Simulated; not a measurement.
Cost and result for the atomization energy of C4H4F6O, SMILES `FC(F)C(F)COC(F)(F)F` (15 atoms, 14 bonds).

```xyz
15

F     0.8457    2.3995    0.9728
C     1.5789    1.6885    0.0859
F     2.5058    0.9886    0.7826
C     0.6999    0.7177   -0.6816
F    -0.0578    1.4497   -1.5660
C    -0.1878   -0.0848    0.2295
O    -0.7154   -1.1570   -0.5467
C    -1.6318   -1.9192    0.0631
F    -2.7209   -1.2267    0.4190
F    -1.9965   -2.8739   -0.7726
F    -1.1589   -2.4899    1.1803
H     2.0862    2.3894   -0.5831
H     1.3480    0.0508   -1.2588
H     0.3986   -0.4774    1.0646
H    -0.9939    0.5447    0.6109
```

Total charge 0; spin multiplicity 1. All single points use the PBE0-D4/def2-TZVP geometry. It is one conformer, not always the lowest. Program: an electronic-structure code. All runs use 4 threads of an AMD EPYC 7R13 on a shared host and a share of an NVIDIA H100 80 GB. Times are those of one run each, without the atoms' runs, and a repeat can differ threefold. Electronic energies, without spin–orbit coupling; frozen cores. CCSD(T)/CBS adds CCSD(T) − MP2 in def2-TZVPP to the MP2 limit, and its time is that of the two runs behind it. T1 = 0.012. B3LYP takes the VWN-RPA correlation (the form of Gaussian; ORCA's B3LYP/G).

CCSD(T)/CBS is a level of theory with its own doubt, some kJ/mol a heavy atom from the limit and from the frozen cores, so smaller differences don't rank the functionals.

```json
{"level": "LDA (SPW92)/def2-TZVPP", "functions": "397", "wall time": "3 s"}
{"level": "CAM-B3LYP-D4/def2-TZVPP", "functions": "397", "wall time": "4 s"}
{"level": "r2SCANh-D4/def2-TZVPP", "functions": "397", "wall time": "4.1 s"}
{"level": "BHLYP-D4/def2-TZVPP", "functions": "397", "wall time": "4.2 s"}
{"level": "B3LYP-D4/def2-TZVPP (with forces)", "functions": "397", "wall time": "5.5 s"}
{"level": "ωB97X-V/def2-TZVPP", "functions": "397", "wall time": "6 s"}
{"level": "B2PLYP/def2-TZVPP", "functions": "397", "wall time": "6 s"}
{"level": "CCSD(T)/def2-SVP", "functions": "174", "wall time": "7 s"}
{"level": "PBE-QIDH/def2-TZVPP", "functions": "397", "wall time": "7 s"}
{"level": "MP2/def2-QZVPP", "functions": "747", "wall time": "8 s"}
{"level": "ωB97M-V/def2-TZVPP (with forces)", "functions": "397", "wall time": "11 s"}
{"level": "CCSD(T)/def2-TZVPP", "functions": "397", "wall time": "44 s"}
{"level": "CCSD(T)/CBS(def2)", "functions": "–", "wall time": "52 s"}
```

Question: What atomization energy does each give, and how far from CCSD(T)/CBS? (Best estimate.)

Answer: Computed: 
| level | atomization (kcal/mol) | difference from CCSD(T)/CBS | per bond |
| --- | --- | --- | --- |
| LDA (SPW92)/def2-TZVPP | 1787.6 | 312.5 | 22.3 |
| CAM-B3LYP-D4/def2-TZVPP | 1487.3 | 12.2 | 0.9 |
| r2SCANh-D4/def2-TZVPP | 1469.2 | -5.9 | -0.4 |
| BHLYP-D4/def2-TZVPP | 1393.2 | -81.9 | -5.8 |
| B3LYP-D4/def2-TZVPP (with forces) | 1465.5 | -9.6 | -0.7 |
| ωB97X-V/def2-TZVPP | 1483.6 | 8.5 | 0.6 |
| B2PLYP/def2-TZVPP | 1457.0 | -18.1 | -1.3 |
| CCSD(T)/def2-SVP | 1408.6 | -66.5 | -4.8 |
| PBE-QIDH/def2-TZVPP | 1469.2 | -5.9 | -0.4 |
| MP2/def2-QZVPP | 1518.7 | 43.6 | 3.1 |
| ωB97M-V/def2-TZVPP (with forces) | 1483.6 | 8.5 | 0.6 |
| CCSD(T)/def2-TZVPP | 1434.4 | -40.7 | -2.9 |
| CCSD(T)/CBS(def2) | 1475.1 | 0.0 | 0.0 |

From PBE to PBE0 (25 % exact exchange), in def2-TZVPP and without D4, the atomization energy moves by −53.0 kcal/mol: exact exchange takes away binding that semilocal exchange gives to molecules. The D4 term adds +11.5 kcal/mol with B3LYP and +6.1 kcal/mol with PBE0; it sums over pairs of atoms, weighted by their polarisabilities, and B3LYP, whose exchange is more repulsive, gets the larger term. At CCSD(T), def2-SVP lies −66.5 kcal/mol from the extrapolated value and def2-TZVPP −40.7 kcal/mol: correlation converges slowly with the basis, and small sets miss more of it in the bonded molecule than in its fragments.
